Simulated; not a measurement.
Two isomers of C2H9OPSi: A = `CC[SiH](O)P`, B = `C[SiH](C)OP`.

Isolated molecules relaxed with PBE0-D4/def2-TZVP; ΔE leaves out vibrations. CBS: MP2 limit from def2 TZ/QZ plus the TZ coupled-cluster correction, frozen cores. Functionals use def2-TZVPP. Each species was taken in one conformer, which may not be the lowest.

Question: Which isomer does CCSD(T)/CBS put lower? Give the gap. (Estimate.)

Answer: the program gave: B, by 28.8 kJ/mol.

Question: Give E(B) − E(A) in kJ/mol with ωB97M-V, CCSD/def2-TZVPP, B2PLYP, MP2/def2-TZVPP, HF/def2-TZVPP, r2SCAN-D4, PBE0-D4. (An estimate is asked.)

Answer: Computed: ωB97M-V -35.1, CCSD/def2-TZVPP -32.1, B2PLYP -35.7, MP2/def2-TZVPP -29.1, HF/def2-TZVPP -52.3, r2SCAN-D4 -28.1, PBE0-D4 -19.8. None reverses the order clearly.

Largest T1 diagnostic: 0.012.

From PBE to PBE0 (25 % exact exchange), in def2-TZVPP and without D4, E(B) − E(A) moves by −3.5 kJ/mol. In def2-TZVPP, CCSD(T) changes the Hartree–Fock value by +23.6 kJ/mol (the triples alone add +3.5 kJ/mol) and MP2 changes it by +23.2 kJ/mol.

Wall times of runs on species here (14 atoms): r2SCAN-D4/def2-TZVPP single point (2 runs), 6 to 11 s each; CCSD(T)/def2-TZVPP single point (2 runs), 9.3 to 13 min each. They ran on 4 threads of AMD EPYC 9R14 or Arm Neoverse V2. The hosts were shared with other jobs. The program was a development build.
